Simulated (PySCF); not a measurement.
Structure from 2D NMR

Compound of formula C6H14OSi. Correlations simulated from computed shifts and the bond graph:

HSQC (one-bond C–H):
| δH | δC |
| --- | --- |
| 2.49 | 45.0 |
| 1.07 | 29.4 |

HMBC (two and three bonds, from the bond graph):
| δH | δC |
| --- | --- |
| 4.07 | 246.1, 45.0, 29.4, 22.3 |
| 2.49 | 246.1 |
| 1.07 | 29.4, 22.3 |

Carbons without hydrogens: δ 246.1, 22.3.

In vacuum, one conformer, equivalent nuclei averaged, non-relativistic. Coordinates at the GFN2-xTB level; GIAO PBE0/pcSseg-1 shieldings; PySCF 2.14.0 with density-fitted response routines.

References, each an isolated molecule treated in the same way: 1H (31.72 ppm), 13C (186.93 ppm) vs TMS.

Exchangeable hydrogens are left out of these lists.

**Question.** Work out the connectivity.

**Answer.** `CC(=O)[SiH2]C(C)(C)C`.

Structure with atom numbers: `[CH3:1][C:2](=[O:3])[SiH2:4][C:5]([CH3:6])([CH3:7])[CH3:8]`; H(Xn) means a hydrogen on atom n.

- δC 246.1 is C2, a carbonyl carbon.
- δC 45.0 is C1, a methyl carbon α to a carbonyl (δH 2.49).
- δC 29.4 is C6/C7/C8, a methyl carbon (δH 1.07).
- δC 22.3 is C5, a fully substituted sp3 carbon bonded to Si.
- HMBC from δH 4.07 reaches the proton-free carbons C2, C5.
- HMBC from δH 2.49 reaches the proton-free carbon C2.
- HMBC from δH 1.07 reaches the proton-free carbon C5.

The shifts were computed for this structure.

Shifts are as computed. Against solution values, carbons near 30 ppm lie about +3 ppm off and those near 130 ppm about +5 ppm. Of 1211 compounds with measured shifts, 218 miss one by over three times the rms of a fit or turn the order of signals round; such compounds aren't used in these exercises.

Cost: the PBE0/pcSseg-1 NMR shielding run behind this (22 atoms in its input) needed 2 min (wall time) on one thread (processor not recorded).
